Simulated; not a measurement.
`C[O][Mg][S]C` + `C[O][Ti]([OH])([O]C)[O]C` → `C[O][Ti]([O]C)([O]C)[O]C` + `C[S][Mg][OH]`  (substitution at a C–O bond)

Calculated with an electronic-structure code (gas phase, PBE0-D4/def2-TZVP geometries, no zero-point term in ΔE). CCSD(T)/CBS adds triple-zeta CCSD(T) − MP2 to the extrapolated MP2 energy (def2 sets, frozen cores). DFT in def2-TZVPP. B3LYP here is the variant with VWN-RPA as its local correlation; programs differ in this. HSE06 is defined as in plane-wave codes. For Mg, Ti outer-core shells are correlated without core-valence functions, which leaves a few kJ/mol of doubt a bond. Scalar relativity is left out up to krypton. Each species was taken in one conformer, which may not be the lowest.

`C[O][Mg][S]C`:

```xyz
11

C    -0.537   -2.624    1.434
O    -0.527   -1.320    0.992
Mg   -0.527    0.348    0.441
S    -0.518    2.511   -0.285
C     0.741    2.508   -1.610
H    -1.226   -2.763    2.279
H    -0.852   -3.319    0.642
H     0.459   -2.947    1.771
H     1.728    2.239   -1.234
H     0.791    3.524   -2.001
H     0.469    1.843   -2.429
```

`C[O][Ti]([OH])([O]C)[O]C`:

Cartesian coordinates in Å:
```
C 0.572 -2.261 -1.407
O 0.754 -1.426 -0.310
Ti 0.047 -0.082 0.632
O -0.279 -0.617 2.335
O -1.500 0.379 -0.132
C -2.870 0.567 0.018
O 1.171 1.307 0.633
C 2.334 1.867 0.115
H 0.434 -3.296 -1.076
H -0.305 -1.963 -1.994
H 1.453 -2.225 -2.058
H -0.029 -0.192 3.156
H -3.116 1.633 -0.046
H -3.219 0.185 0.984
H -3.410 0.043 -0.778
H 2.924 2.316 0.922
H 2.951 1.113 -0.386
H 2.089 2.653 -0.608
```

`C[O][Ti]([O]C)([O]C)[O]C`:

```xyz
21

C    -0.819   -0.425    2.900
O    -0.801   -0.522    1.513
Ti    0.000    0.000    0.000
O     1.487    0.907    0.419
C     2.222    2.070    0.217
O    -1.074    1.067   -0.957
C    -1.839    1.194   -2.111
O     0.390   -1.450   -0.976
C     0.436   -2.839   -1.005
H    -0.920   -1.421    3.345
H     0.103    0.031    3.279
H    -1.668    0.184    3.229
H     2.567    2.468    1.177
H     1.620    2.840   -0.280
H     3.101    1.862   -0.404
H    -1.646    2.163   -2.585
H    -2.906    1.139   -1.870
H    -1.605    0.404   -2.834
H    -0.002   -3.209   -1.939
H     1.473   -3.188   -0.952
H    -0.120   -3.274   -0.167
```

`C[S][Mg][OH]`:

Cartesian coordinates in Å:
```
C 0.620 0.588 1.530
S 1.478 0.420 -0.074
Mg -0.140 -0.406 -1.456
O -1.428 -1.006 -2.494
H 1.351 0.976 2.241
H -0.209 1.293 1.478
H 0.261 -0.371 1.904
H -1.934 -1.495 -3.128
```

```tsv
level	ΔE (kJ/mol)
LDA (SPW92)	-10.3
BLYP-D4	-13.0
B97M-V	-10.7
HSE06-D4	-10.4
ωB97M-V	-9.5
B3LYP	-8.9
r2SCANh	-9.8
RPA@PBE/def2-TZVPP	-10.1
```

Question: What does CCSD(T)/CBS give? (An estimate is asked.)

Answer: Computed: -11.8 kJ/mol. The listed levels differ from it by 1.5, -1.2, 1.1, 1.4, 2.3, 2.9, 2.0, 1.7 kJ/mol.

Largest T1 diagnostic among the species: 0.022, so the coupled-cluster value is less sure than usual.

Leaving LDA and LC-ωPBE aside and taking each functional with its dispersion term where it has one, the values spread over 3.5 kJ/mol, from BLYP-D4 to ωB97M-V. In def2-TZVPP, CCSD(T) changes the Hartree–Fock value by −5.6 kJ/mol (the triples alone add −1.8 kJ/mol) and MP2 changes it by −7.0 kJ/mol.

CCSD(T)/CBS has its own doubt, a few kJ/mol and more with outer-core shells, so smaller differences from it don't rank the levels.

Wall times of runs on species here (8 to 21 atoms): BLYP-D4/def2-TZVPP single point (4 runs), 1.1 to 13 s each on 2 to 5 threads, plus one NVIDIA H100 GPU for 2 of the runs; HSE06-D4/def2-TZVPP single point, 3.2 s on 2 threads; LC-wPBE/def2-TZVPP single point (3 runs), 1.4 to 14 s each on 4 to 5 threads, plus one NVIDIA H100 GPU for 2 of the runs; wB97M-V/def2-TZVPP single point (4 runs), 4.7 to 24 s each on 2 to 5 threads, plus one NVIDIA H100 GPU for 2 of the runs; PBE0-D4/def2-TZVP relaxation (4 runs), 13 to 65 s each on 2 to 5 threads, plus one NVIDIA H100 GPU for 2 of the runs; PBE0-D4/def2-TZVP vibrational analysis (2 runs), 80 to 98 s each on 2 to 4 threads. They ran on AMD EPYC 7R13 or Intel Xeon 6975P-C (where recorded). Some hosts and some GPUs were shared, so the times are rough. The program was a development build.
